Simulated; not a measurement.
Problem. Ionisation ladder of plutonium, from Pu66+ to Pu87+. Each ion is in the ground configuration listed by NIST, and IE = E(next ion) - E(this ion). Calculated with a radial shooting solver on a logarithmic mesh with Libxc functionals: scalar-relativistic Kohn-Sham, r2SCAN, spin-polarised, spherical densities, finite nucleus; open shells are filled with parallel spins first (spin-orbit coupling, left out, can overturn this in heavy ions); meta-GGA in the generalised Kohn-Sham scheme; Fermi nuclear charge, rms radius 5.8948 fm.

species  configuration  IE, Delta-SCF (eV)  <r> HOMO (bohr)
Pu66+        [Ar] 3d10              7923.4            0.130
Pu67+         [Ar] 3d9              8094.8            0.129
Pu68+         [Ar] 3d8              8266.7            0.129
Pu69+         [Ar] 3d7              8438.9            0.128
Pu70+         [Ar] 3d6              8611.2            0.127
Pu71+         [Ar] 3d5                   ?            0.126
Pu72+         [Ar] 3d4              9030.8            0.126
Pu73+         [Ar] 3d3              9210.7            0.125
Pu74+         [Ar] 3d2              9391.0            0.124
Pu75+         [Ar] 3d1              9571.2            0.124
Pu76+             [Ar]             10541.1            0.138
Pu77+     [Ne] 3s2 3p5                   ?            0.137
Pu78+     [Ne] 3s2 3p4             10853.4            0.137
Pu79+     [Ne] 3s2 3p3             11074.9            0.136
Pu80+     [Ne] 3s2 3p2             11236.0            0.135
Pu81+     [Ne] 3s2 3p1                   ?            0.135
Pu82+         [Ne] 3s2             12693.0            0.133
Pu83+         [Ne] 3s1                   ?            0.133
Pu84+             [Ne]               27646           0.0511
Pu85+     [He] 2s2 2p5               28075           0.0508
Pu86+     [He] 2s2 2p4               28491           0.0506
Pu87+     [He] 2s2 2p3               29106           0.0503

Estimate the withheld Delta-SCF values.

Solution. Pu71+: 8851.4 eV (NIST 8710); Pu77+: 10699.2 eV (NIST 10390); Pu81+: 11393.0 eV (NIST 12260); Pu83+: 12877.3 eV (NIST 12840).

Timing: 23 timed runs behind this took 0.06 to 0.15 s of wall time each (median 0.11 s), on one thread (processor not recorded).
